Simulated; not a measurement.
Reactions of CH$_{6}$AlIn (`[AlH2][CH2][InH2]`).

Program: an electronic-structure code. Geometries: PBE0-D4/def2-TZVP. ΔE: electronic, gas phase. CCSD(T)/CBS adds triple-zeta CCSD(T) − MP2 to the extrapolated MP2 energy (def2 sets, frozen cores). This one scheme is used for every species. DFT in def2-TZVPP. def2 core potentials past Kr. For Br, Ge, In outer-core shells are correlated without core-valence functions, which leaves a few kJ/mol of doubt a bond. Scalar relativity is left out up to krypton. One conformer a species, not always the lowest. Close contacts that the SMILES don't draw, and that count in the energies: In···N 2.39 Å in `N[SiH2][NH][InH2]`; S···Al 2.50 Å in `C[Si](O)([AlH2])S`.

```tsv
reaction	ωB97X-V (kcal/mol)	CCSD(T)/CBS(def2) (kcal/mol)
`[AlH2][CH2][InH2]` + `N[SiH2]N` → `N[SiH2][NH][InH2]` + `[CH3][AlH2]`	-12.5	-13.5
`[AlH2][CH2][InH2]` + `C=N` → `C=[N][InH2]` + `[CH3][AlH2]`	1.3	2.5
`[AlH2][CH2][InH2]` + NH₃ → `N[CH2][InH2]` + `[AlH3]`	27.9	31.0
`[AlH2][CH2][InH2]` + `N[SiH2][GeH3]` → `[AlH2][NH][SiH2][GeH3]` + `[CH3][InH2]`	-21.0	-20.4
`[AlH2][CH2][InH2]` + `C[CH2][GeH2][CH3]` → `[CH3][GeH2][CH2][AlH2]` + `C[CH2][InH2]`	4.8	5.4
`[AlH2][CH2][InH2]` + `C[Si](O)([SiH3])S` → `C[Si](O)([AlH2])S` + `[SiH3][CH2][InH2]`	1.8	1.9
`[AlH2][CH2][InH2]` + `[SiH3]CCBr` → `[AlH2][CH2]CBr` + `[SiH3][CH2][InH2]`	3.1	3.4
`[AlH2][CH2][InH2]` + `BS` → `B[S][AlH2]` + `[CH3][InH2]`	-19.4	-18.8
`[AlH2][CH2][InH2]` + `CC(C)CF` → `CC(C)[CH2][AlH2]` + `F[CH2][InH2]`	16.8	18.4
`[AlH2][CH2][InH2]` + `OP[SiH3]` → `O[P]([AlH2])[SiH3]` + `[CH3][InH2]`	-5.3	-4.4
```

Largest T1 diagnostic: 0.015, for `C=[N][InH2]`.

Wall times of runs on species here (4 to 16 atoms): PBE0-D4/def2-TZVPP single point (27 runs), 0.35 to 12 s each; PBE0-D4/def2-TZVP vibrational analysis (24 runs), 6 s to 8.3 min each. They ran on 2 to 4 threads of various AMD EPYC, Arm Neoverse and Intel Xeon processors (where recorded). Some hosts were shared, and the program was a development build.
